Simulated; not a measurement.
Consider the formal exchange of groups at the Si–O bond: `CO[SiH](O)Br` + `C#CNC` → `CN[SiH](O)Br` + `C#COC`.

Computed with an electronic-structure code on PBE0-D4/def2-TZVP structures; ΔE is electronic, products minus reactants. CCSD(T)/CBS adds triple-zeta CCSD(T) − MP2 to the extrapolated MP2 energy (def2 sets, frozen cores). This one scheme is used for every species. DFT in def2-TZVPP. B3LYP here is the variant with VWN-RPA as its local correlation; programs differ in this. For Br outer-core shells are correlated without core-valence functions, which leaves a few kJ/mol of doubt a bond. Scalar relativity is left out up to krypton. Each species was taken in one conformer, which may not be the lowest.

```
             level  ΔE (kJ/mol)  difference from CCSD(T)/CBS
         r2SCAN-D4         83.1                          0.4
          B3LYP-D4         82.9                          0.2
           ωB97M-V         81.4                         -1.3
            B2PLYP         84.3                          1.6
              PBE0         81.4                         -1.3
     HF/def2-TZVPP         88.2                          5.5
SCS-MP2/def2-TZVPP         82.8                          0.1
    MP2/def2-QZVPP         84.8                          2.1
SCS-MP2/def2-QZVPP         83.9                          1.2
     MP2/CBS(def2)         85.4                          2.7
       CCSD(T)/CBS         82.7                            0
```

Largest T1 diagnostic among the species: 0.012.

In def2-TZVPP, CCSD(T) changes the Hartree–Fock value by −7.4 kJ/mol (the triples alone add −1.4 kJ/mol) and MP2 changes it by −4.7 kJ/mol.

CCSD(T)/CBS has its own doubt, a few kJ/mol and more with outer-core shells, so smaller differences from it don't rank the levels.

Wall-clock times of runs on species here (8 to 11 atoms): PBE0-D4/def2-TZVPP single point (4 runs), 2.1 to 6.5 s each on 2 threads; r2SCAN-D4/def2-TZVPP single point (4 runs), 3.4 to 8.5 s each on 2 threads; CCSD(T)/def2-TZVPP single point (4 runs), 3.6 s to 1.8 min each on 2 threads, plus one NVIDIA H100 GPU for 2 of the runs; PBE0-D4/def2-TZVP vibrational analysis, 85 s on 2 threads. The processor was AMD EPYC 7R13 (where recorded). Some hosts and some GPUs were shared with other jobs. The program was a development build.
